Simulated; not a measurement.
Consider the formal hydrolysis of a C–Se bond: `[AlH2][BH]C[SeH]` + H₂O → `OC[BH][AlH2]` + H₂Se.

Gas-phase electronic energies from the program, PBE0-D4/def2-TZVP geometries. CCSD(T)/CBS adds triple-zeta CCSD(T) − MP2 to the extrapolated MP2 energy (def2 sets, frozen cores). This one scheme is used for every species. DFT in def2-TZVPP. For Se outer-core shells are correlated without core-valence functions, which leaves a few kJ/mol of doubt a bond. Scalar relativity is left out up to krypton. Each species was taken in one conformer, which may not be the lowest. Close contacts that the SMILES don't draw, and that count in the energies: Se···Al 2.75 Å in `[AlH2][BH]C[SeH]`.

`[AlH2][BH]C[SeH]`:

Z-matrix (Å, degrees):
```
Al
Se 1 2.753
B 1 2.140 2 70.5
H 1 1.601 2 101.7 3 113.5
H 1 1.595 2 105.7 3 -121.5
C 2 1.980 1 74.5 3 -12.7
H 2 1.470 1 103.4 3 -108.2
H 3 1.200 1 139.3 2 -166.0
H 6 1.091 2 109.5 1 149.8
H 6 1.098 2 106.1 1 -94.4
```

H₂O:

Z-matrix (Å, degrees):
```
O
H 1 0.960
H 1 0.960 2 105.1
```

`OC[BH][AlH2]`:

```xyz
10

O     0.437    1.534    1.714
C     0.351    0.951    0.428
B    -0.253   -0.479    0.410
Al   -0.540   -1.659   -1.335
H     0.818    2.411    1.632
H    -0.251    1.573   -0.261
H     1.342    0.893   -0.061
H    -0.577   -0.944    1.472
H    -1.912   -1.616   -2.147
H     0.585   -2.665   -1.851
```

H₂Se:

Cartesian coordinates in Å:
```
Se 0.365 0.507 -0.279
H -0.956 -0.073 -0.544
H 0.591 -0.434 0.823
```

| species | r2SCAN-D4 energy (Eh) |
| --- | --- |
| `[AlH2][BH]C[SeH]` | -2710.44248 |
| H₂O | -76.42324 |
| `OC[BH][AlH2]` | -384.10070 |
| H₂Se | -2402.73617 |

Task: Work out ΔE.

Result: ΔE = (-384.10070) + (-2402.73617) − (-2710.44248) − (-76.42324) = 0.02885 Eh = +18.1 kcal/mol. CCSD(T)/CBS gives +20.1 kcal/mol.

Largest T1 diagnostic among the species: 0.011.

The D4 term adds +2.9 kcal/mol with B3LYP and +1.5 kcal/mol with PBE0; it sums over pairs of atoms, weighted by their polarisabilities, and B3LYP, whose exchange is more repulsive, gets the larger term. In def2-TZVPP, CCSD(T) changes the Hartree–Fock value by +8.7 kcal/mol (the triples alone add +1.4 kcal/mol) and MP2 changes it by +11.3 kcal/mol.

B3LYP here is the variant with VWN-RPA as its local correlation; programs differ in this.

Wall-clock times of runs on species here (3 to 10 atoms): PBE0-D4/def2-TZVPP single point (4 runs), 0.2 to 3.3 s each on 2 to 4 threads; r2SCAN-D4/def2-TZVPP single point (4 runs), 0.45 to 6.5 s each on 2 to 4 threads; PBE0-D4/def2-TZVP vibrational analysis (3 runs), 0.8 s to 2.5 min each on 2 threads; PBE0-D4/def2-TZVP relaxation (4 runs), 0.8 s to 1.7 min each on 2 to 4 threads; CCSD(T)/def2-TZVPP single point (4 runs), 0.3 s to 1.9 min each on 2 to 4 threads. They ran on AMD EPYC 7R13 or Arm Neoverse V2 (where recorded). Some hosts were shared, so the times are rough. The program was a development build.
